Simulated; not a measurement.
Values are calculated unless marked as measured or tabulated.
Zr IV, 37 electrons, occupied as [Kr] 4d1. Code: a radial shooting solver on a logarithmic mesh with Libxc functionals. Model: Dirac Kohn-Sham, PBE, spin-unpolarised, spherical densities, point nucleus; open shells fill j = l - 1/2 first.

X-ray form factor f0, the Fourier transform of the density (f0(0) = 37):

| sin(theta)/lambda (1/angstrom) | f0 (electrons) |
|---|---|
| 0.05 | 36.562 |
| 0.1 | 35.335 |
| 0.15 | 33.536 |
| 0.2 | 31.432 |
| 0.25 | 29.260 |
| 0.3 | 27.186 |
| 0.4 | 23.632 |
| 0.5 | 20.881 |
| 0.6 | 18.670 |
| 0.8 | 14.984 |
| 1 | 11.890 |
| 1.25 | 9.028 |
| 1.5 | 7.258 |
| 2 | 5.566 |

The calculation behind this took 0.16 s on one thread (processor not recorded).
